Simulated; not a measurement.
Relaxation path of [W(O)2(OH)2]+ (multiplicity 4). Level of theory: PBE0/def2-TZVP with def2 ECPs, unrestricted.

```xyz
7

W      0.4190     0.0041     0.0588
O      1.5593     0.8021    -0.9305
O      1.2515    -0.7872     1.3007
O     -0.5136    -1.2162    -0.9397
H     -0.7899    -2.0015    -1.5407
O     -0.7626     1.2345     0.7731
H     -1.1637     1.9642     1.2784
```
Charge +1, spin multiplicity 4.

Energy above the end point at the optimiser's evaluations (trial steps that it rejected included):

```
evaluation | kcal/mol
        1 | ############################## 57.98
        2 | ############## 27.67
        3 | ######### 18.26
        4 | ######## 15.91
        5 | ##### 10.31
        6 | ## 4.72
        7 | ## 4.65
        8 | # 0.98
        9 |  0.50
       10 |  0.32
       11 |  0.21
       12 |  0.12
       13 |  0.06
       14 |  0.04
       15 |  0.03
       16 |  0.02
       17 |  0.01
       18 |  0.00
       19 |  0.00
       20 |  0.00
       21 |  0.00
```

Distances along the way (Å):

| evaluation | W1–O2 | W1–O3 | O4–H5 |
|---|---|---|---|
| 1 | 1.71 | 1.69 | 1.03 |
| 5 | 1.94 | 1.90 | 0.97 |
| 9 | 1.92 | 1.83 | 0.97 |
| 13 | 1.96 | 1.81 | 0.97 |
| 17 | 1.96 | 1.81 | 0.97 |
| 21 | 1.96 | 1.81 | 0.97 |

Outcome: the intended bonds are there, in a shape that is four-coordinate with largest angles of 121° and 117°; minimum (Cs). Spin–orbit coupling is left out, which matters for heavy atoms. At this level the state lies 83.9 kcal/mol above the end found at multiplicity 2. <S²> = 3.77.
